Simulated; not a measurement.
Reactions of CH5BN2O, SMILES `NBN=CO`.

Gas-phase electronic energies from the program, PBE0-D4/def2-TZVP geometries. CCSD(T)/CBS adds triple-zeta CCSD(T) − MP2 to the extrapolated MP2 energy (def2 sets, frozen cores). This one scheme is used for every species. Double bonds are as drawn, so ΔE can hold a change between cis and trans. Functionals use def2-TZVPP. For Br outer-core shells are correlated without core-valence functions, which leaves a few kJ/mol of doubt a bond. Scalar relativity is left out up to krypton. Each species was taken in one conformer, which may not be the lowest.

```tsv
reaction	CCSD(T)/CBS(def2) (eV)
`NB/N=C/O` + HBr → `NBBr` + `N=CO`	-0.18
`NB/N=C/O` + BH₃ → `BBN` + `N=CO`	0.89
`NB/N=C/O` + `O[SiH2]F` → `NBO[SiH2]F` + `N=CO`	-0.53
`NB/N=C/O` + `[SiH3]Cl` → `NB[SiH2]Cl` + `N=CO`	0.83
`NB/N=C/O` + `CC=N` → `N=CBN` + `C/N=C/O`	?
```

Problem. Fill in the missing values. (Estimate.)

Solution. The program gave: `NB/N=C/O` + `CC=N` → `N=CBN` + `C/N=C/O`: +1.14 eV.

Largest T1 diagnostic: 0.015, for `NB/N=C/O`.

Wall times of runs on species here: PBE0-D4/def2-TZVP vibrational analysis (12 runs), 3.5 s to 2.7 min each. They ran on 2 threads of various AMD EPYC, Arm Neoverse and Intel Xeon processors (where recorded). Some shared hosts; development build.
